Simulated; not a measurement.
Reaction (formal exchange of groups at a B–S bond): `BSC` + `CBS` → `BCBS` + CH₃SH

Program: an electronic-structure code. Geometries: PBE0-D4/def2-TZVP. ΔE: electronic, gas phase. CCSD(T)/CBS adds triple-zeta CCSD(T) − MP2 to the extrapolated MP2 energy (def2 sets, frozen cores). This one scheme is used for every species. DFT in def2-TZVPP. One conformer a species, not always the lowest.

| species | BLYP energy (Eh) |
| --- | --- |
| `BSC` | -464.15673 |
| `CBS` | -464.17583 |
| `BCBS` | -489.59655 |
| CH₃SH | -438.69879 |

(1) Work out ΔE.

Largest T1 diagnostic among the species: 0.014.

Results:

(1) ΔE = (-489.59655) + (-438.69879) − (-464.15673) − (-464.17583) = 0.03722 Eh = +97.7 kJ/mol. CCSD(T)/CBS gives +92.1 kJ/mol.

At CCSD(T), def2-SVP lies +4.2 kJ/mol from the extrapolated value and def2-TZVPP −0.1 kJ/mol. In def2-TZVPP, CCSD(T) changes the Hartree–Fock value by +6.8 kJ/mol (the triples alone add +2.6 kJ/mol) and MP2 changes it by +8.3 kJ/mol. Leaving LDA and LC-ωPBE aside and taking each functional with its dispersion term where it has one, the values, not all of them listed here, spread over 7.9 kJ/mol, from ωB97X-V to PBE-D4.

Wall-clock times of runs on species here (6 to 10 atoms): CCSD(T)/def2-SVP single point (4 runs), 0.2 to 13 s each; PBE0-D4/def2-TZVP vibrational analysis (4 runs), 7.5 s to 5.5 min each. They ran on 2 to 4 threads of Intel Xeon 6975P-C or Intel Xeon at 2.5 GHz (where recorded). Some hosts were shared, and the program was a development build.
